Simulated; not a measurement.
C2H3AgOS⁺, that is Ag(CO)(SMe) with one electron fewer, relaxed as a doublet with UKS PBE0-D4/def2-SVP, starting from the PBE0-D4/def2-SVP geometry of the neutral singlet. Force threshold 0.02 eV/Å.

In the def2 sets Ag takes a core potential; there is no spin–orbit coupling. No other spin state of charge 1 was run.

Start:

Cartesian coordinates in Å:
```
Ag 0.650 -0.133 1.308
C 0.739 0.826 3.089
O 0.777 1.372 4.076
S 0.605 -1.290 -0.686
C -0.518 -0.331 -1.761
H -0.150 0.688 -1.943
H -1.538 -0.279 -1.355
H -0.564 -0.854 -2.728
```

Problem. Estimate the energy that the relaxation releases and the steps that it takes.

Solution. 0.12 eV, in 6 steps; 20 s on 4 threads of Arm Neoverse V2 on a shared host. No frequencies were taken in this run, so the end may be a saddle point.

Problem. Does the start keep its bonding and symmetry?

Solution. By distances, no bond broke or formed. The bond that changes most is Ag1–S4, from 2.31 to 2.42 Å (atoms count from 1). Point group Cs at the start, Cs at the end, both within 0.05 Å.

Problem. Predict the relaxed structure.

Solution. 
Cartesian coordinates in Å:
```
Ag 0.638 -0.091 1.350
C 0.761 0.871 3.216
O 0.825 1.384 4.208
S 0.565 -1.274 -0.756
C -0.529 -0.366 -1.844
H -0.150 0.661 -1.975
H -1.532 -0.302 -1.389
H -0.578 -0.883 -2.810
```
Bond lengths: 1 × Ag–C 2.10 Å; 1 × C–O 1.12 Å; 1 × C–S 1.79 Å; 1 × Ag–S 2.42 Å; 3 × C–H 1.10 Å.
